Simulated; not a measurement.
Am44+, configuration [Kr] 4d10 4f5 (the NIST ground configuration).

All-electron calculation, scalar-relativistic Kohn-Sham, SCAN, spin-polarised, spherical densities, finite nucleus; open shells are filled with parallel spins first (spin-orbit coupling, left out, can overturn this in heavy ions); meta-GGA in the generalised Kohn-Sham scheme; Fermi nuclear charge, rms radius 5.9048 fm. Program: a radial shooting solver on a logarithmic mesh with Libxc functionals.

Energy parts (eV):
total: -794023.41
kinetic: 951295.82
electron-nucleus: -1923772.62
Hartree: 190011.71
exchange-correlation: -11558.33

Orbitals (lengths in bohr, moments of r in powers of bohr; <r^-3> diverges for s and p1/2; r(max) is where P^2 peaks):
orbital	occ.	eigenvalue (eV)	<r^-3>	r(max)	<r^4>
1s down	1	-127416.5	-	0.007661	1.650e-07
1s up	1	-127416.5	-	0.007661	1.650e-07
2s up	1	-25678.64	-	0.04592	0.00002219
2s down	1	-25678.01	-	0.04592	0.00002219
2p up	3	-21430.40	54560	0.03961	0.00002088
2p down	3	-21429.82	54570	0.03961	0.00002087
3s up	1	-7941.357	-	0.1300	0.0007649
3s down	1	-7931.857	-	0.1299	0.0007618
3p up	3	-6762.667	13560	0.1334	0.0009269
3p down	3	-6751.825	13600	0.1333	0.0009227
3d up	5	-5793.586	1458	0.1094	0.0007132
3d down	5	-5784.600	1463	0.1092	0.0007086
4s up	1	-3294.019	-	0.2832	0.01288
4s down	1	-3278.898	-	0.2833	0.01297
4p up	3	-2884.018	4117	0.3010	0.01684
4p down	3	-2870.129	4085	0.3012	0.01698
4d up	5	-2502.727	428.2	0.2992	0.01851
4d down	5	-2488.283	424.4	0.2995	0.01870
4f up	5	-2138.939	104.4	0.2494	0.01492

The highest occupied level is 4f up at -2138.9 eV. Spin moment in Bohr magnetons: 5.

Empty levels of this run are not shown, since the potential may be unsettled where no density lies.

The run behind this took 0.19 s (wall time) on one thread (processor not recorded).
